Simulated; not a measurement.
```yaml
crystal:
  periodic: [false, false, false]
  atoms:
    - {symbol: C, position_ang: [0.119614, 0.483676, 0.636828]}
    - {symbol: B, position_ang: [0.634265, -0.838235, -0.145037]}
    - {symbol: B, position_ang: [0.803939, 0.718485, -0.714622]}
    - {symbol: B, position_ang: [-0.773019, -0.799049, 0.693330]}
    - {symbol: B, position_ang: [-0.735319, 0.068450, -0.775752]}
    - {symbol: H, position_ang: [0.226085, 1.255135, 1.527258]}
    - {symbol: H, position_ang: [1.451831, -1.719950, -0.135630]}
    - {symbol: H, position_ang: [1.527501, 1.527766, -1.183797]}
    - {symbol: H, position_ang: [-1.470407, -1.235671, 1.546222]}
    - {symbol: H, position_ang: [-1.723830, 0.438964, -1.410059]}
basis:
  gaussian: {orbitals: STO-3G}
total_charge: -1
hamiltonian: {xc: {name: SPW92}, pseudopotentials: {relativity: scalar}}
accuracy: high
scf: {omitted_lower_state_checks: [starts]}
output: {forces: true}
```

```sh
$ dft run in.yaml --threads 4 --pin off --events-out ev --progress --plain --max-ram 3916MiB
```

Shortened log:

```
Functional definition: SPW92
686 factors; integrals over basis functions are off by at most 1.6e-9 eV
mean field evaluation 1: about -3732.7897 eV, gradient 2.2e1 eV
mean field evaluation 2: about -3730.9742 eV, gradient 3.4e1 eV
mean field evaluation 4: about -3734.2498 eV, gradient 1.5e0 eV
mean field evaluation 8: about -3734.0528 eV, gradient 2.8e-2 eV
mean field evaluation 16: about -3734.0528 eV, gradient 1.3e-6 eV
mean field -3734.05281889 eV, -137.2239100623 hartree, gradient 6.0e-8 eV, S^2 0.000000; 0 other end points of the search recorded, 0 dependent functions left out
reference -3734.05282111 eV, -137.2239101438 hartree; 16, 16 occupied and 14, 14 virtual orbitals, 686 factors
Total energy: -3734.05282111 eV, -137.2239101438 hartree
Relativity: scalar
Atom 0 at     0.119614     0.483676     0.636828 Å, force    -0.669948     3.210006     3.039444 eV/Å
Atom 1 at     0.634265    -0.838235    -0.145037 Å, force     1.464278    -2.118206    -0.374267 eV/Å
Atom 2 at     0.803939     0.718485    -0.714622 Å, force    -1.069844    -1.070307    -0.322700 eV/Å
Atom 3 at    -0.773019    -0.799049     0.693330 Å, force     0.579865     1.281428    -1.241467 eV/Å
Atom 4 at    -0.735319     0.068450    -0.775752 Å, force    -1.103168     0.911027     0.399154 eV/Å
Atom 5 at     0.226085     1.255135     1.527258 Å, force    -0.172674    -1.917904    -1.849298 eV/Å
Atom 6 at     1.451831    -1.719950    -0.135630 Å, force    -0.637313     0.879362    -0.053779 eV/Å
Atom 7 at     1.527501     1.527766    -1.183797 Å, force    -0.354291    -0.555717     0.306163 eV/Å
Atom 8 at    -1.470407    -1.235671     1.546222 Å, force     0.443367     0.064870    -0.668903 eV/Å
Atom 9 at    -1.723830     0.438964    -1.410059 Å, force     1.519728    -0.684558     0.765653 eV/Å
Dipole moment:     0.034765     0.214269     0.263567 e Å
Checks for a lower state left out: starts
```

Hardware: 4 threads of Intel Xeon Platinum 8488C on a shared host. Wall time 0.7 s.

The highest occupied level of an anion often lies above zero with these methods, and sets without diffuse functions describe the outer electron poorly.

The dipole of an ion depends on the origin.
